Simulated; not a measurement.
A set of 12 reactions (isomerisation), with CCSD(T)/CBS values in kJ/mol:

```tsv
reaction	ΔE
`FBB[SiH3]` → `B[SiH](B)F`	25.6
`C=C(Cl)[SiH2][SiH3]` → `ClC1C[SiH2][SiH2]1`	-23.0
`C[SiH](C)[AlH][NH2]` → `[CH3][AlH][NH][SiH2]C`	-65.5
`C=CN(C)[SiH3]` → `CC([SiH3])C=N`	25.4
`N=C(O)CO` → `CN=C(O)O`	-11.5
`CSC(O)[SiH3]` → `[SiH3]OCCS`	-113.8
`NC[SiH2]O` → `CN[SiH2]O`	-71.3
`C[SiH]1C=CO1` → `CC1[SiH2]C1=O`	213.4
`CCCCOC` → `COC(C)(C)C`	-21.0
`C=C(CC)CC` → `C1CCCCC1`	-52.3
`CC1=CC1F` → `C=C/C=C\F`	-99.4
`C=C(O)CC=O` → `C#COC(C)O`	148.2
```

Computed with an electronic-structure code on PBE0-D4/def2-TZVP structures; ΔE is electronic, products minus reactants. CCSD(T)/CBS is the MP2 limit (def2-TZVPP, def2-QZVPP) plus CCSD(T) − MP2 in def2-TZVPP, frozen cores. Functionals use def2-TZVPP. B3LYP here is the variant with VWN-RPA as its local correlation; programs differ in this. One conformer a species, not always the lowest.

**Question.** Give the mean, mean absolute and largest difference (level minus CCSD(T)/CBS, kJ/mol) for: PBE-D4, r2SCAN-D4, B3LYP-D4, ωB97X-V, ωB97M-V, PBE, r2SCAN, PBE0, HF/def2-TZVPP, MP2/def2-TZVPP, SCS-MP2/def2-TZVPP, HF/def2-QZVPP, HF/CBS(def2), MP2/CBS(def2). (Best estimate.)

**Answer.** Computed: 
```csv
level,mean,mean absolute,largest
PBE-D4,2.9,11.4,-37.7
r2SCAN-D4,0.7,5.1,-16.5
B3LYP-D4,2.0,7.3,-18.4
ωB97X-V,0.3,5.8,18.5
ωB97M-V,0.2,3.7,9.4
PBE,3.5,11.7,-37.8
r2SCAN,0.8,5.2,-16.5
PBE0,2.1,9.6,-17.7
HF/def2-TZVPP,1.3,13.2,-31.6
MP2/def2-TZVPP,-1.9,4.8,11.7
SCS-MP2/def2-TZVPP,-1.4,3.1,-8.9
HF/def2-QZVPP,1.2,14.0,-32.7
HF/CBS(def2),1.2,14.1,-32.8
MP2/CBS(def2),-1.2,5.7,14.8
```

The largest T1 diagnostic in the set is 0.016, for `CC1[SiH2]C1=O` (customary mark 0.02).

CCSD(T)/CBS is a level of theory with its own doubt, and the functionals carry their triple-zeta basis error, so these figures describe this set and don't rank the functionals.

Wall times of runs on species here (9 to 18 atoms): PBE-D4/def2-TZVPP single point (24 runs), 1.4 to 16 s each on 2 to 4 threads, plus one NVIDIA H100 GPU for 4 of the runs; PBE0-D4/def2-TZVP vibrational analysis (10 runs), 1.8 to 7 min each on 2 to 4 threads. They ran on various AMD EPYC, Arm Neoverse and Intel Xeon processors (where recorded). Some hosts and some GPUs were shared, and the program was a development build.
